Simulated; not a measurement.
A nudged elastic band was laid between two geometries of CH4F2Si + ClH (10 atoms, charge 0, multiplicity 1).

All numbers below come from RKS PBE0-D4/def2-SVP.

```
movable images  : 7
climbing image  : yes
spring          : 5.0 eV/Å²
optimiser       : quadratic models (default)
start path      : through a guess of the saddle point
force threshold : 0.05 eV/Å
iteration limit : 60
end points      : relaxed
```

First end point:

```xyz
10
Properties=species:S:1:pos:R:3
Si -0.822 -0.212 -0.593
C 0.771 -0.977 -0.079
F -1.236 -0.703 -2.075
F -0.610 1.405 -0.719
H -1.982 -0.433 0.301
H 0.099 2.217 0.921
Cl 0.464 2.099 2.156
H 0.665 -2.066 0.046
H 1.549 -0.788 -0.835
H 1.102 -0.543 0.877
```

Last end point:

```xyz
10
Properties=species:S:1:pos:R:3
Si -1.781 0.582 -0.382
C 1.723 -0.603 0.306
F -1.658 -1.009 -0.213
F -0.719 1.035 -1.496
H -3.141 0.929 -0.823
H 1.658 0.000 1.223
Cl -1.311 1.473 1.381
H 0.935 -1.367 0.317
H 1.585 0.047 -0.568
H 2.707 -1.088 0.254
```

(1) Which bonds break or form, and what moves?

(2) What energy profile does the band end with?

(3) What is the geometry of the highest image?

The band took 14 iterations and of the order of 9 core-minutes.

Answers

(1) Bonds broken: Si1–C2, H6–Cl7. Bonds formed: Si1–Cl7, C2–H6. CH4F2Si + ClH becomes CH4 + ClF2HSi.

(2) The run converged. The highest image is number 4 of 0 to 8, 1.77 eV above the first end and 2.57 eV above the last; the last end lies 0.80 eV below the first. Neighbouring images differ by up to 1.3 eV, so the band resolves the path poorly. A vibrational analysis at the climbing image gives one clearly imaginary mode, 669i cm⁻¹: a first-order saddle point. The orbitals stay closed-shell, which can raise the energy where a bond breaks towards radicals; this wasn't checked here.

| image | path coordinate (Å) | energy (eV) | Si1–C2 (Å) | H6–Cl7 (Å) | Si1–Cl7 (Å) |
| --- | --- | --- | --- | --- | --- |
| 0 | 0.00 | 0.00 | 1.84 | 1.29 | 3.81 |
| 1 | 0.84 | 0.07 | 1.84 | 1.29 | 3.58 |
| 2 | 1.67 | 0.27 | 1.86 | 1.28 | 3.44 |
| 3 | 2.51 | 0.67 | 1.89 | 1.31 | 2.96 |
| 4 | 3.35 | 1.77 | 2.07 | 1.69 | 2.43 |
| 5 | 4.52 | 0.50 | 2.85 | 2.14 | 2.11 |
| 6 | 5.70 | -0.57 | 3.54 | 2.43 | 2.04 |
| 7 | 6.87 | -0.77 | 3.87 | 2.96 | 2.03 |
| 8 | 8.05 | -0.80 | 3.76 | 3.32 | 2.03 |

(3) 
```xyz
10
Properties=species:S:1:pos:R:3
Si -0.882 0.321 -0.347
C 0.898 -0.624 0.119
F -1.054 -0.785 -1.540
F -0.619 1.618 -1.262
H -2.113 0.052 0.406
H 0.491 0.362 0.836
Cl -0.272 1.673 1.574
H 0.501 -1.636 0.271
H 1.314 -0.493 -0.888
H 1.735 -0.487 0.830
```

Run time: 4.6 min on 2 threads of Intel(R) Xeon(R) Platinum 8259CL CPU @ 2.50GHz (Skylake/Cascade Lake) (shared host), peak memory 0.26 GiB.
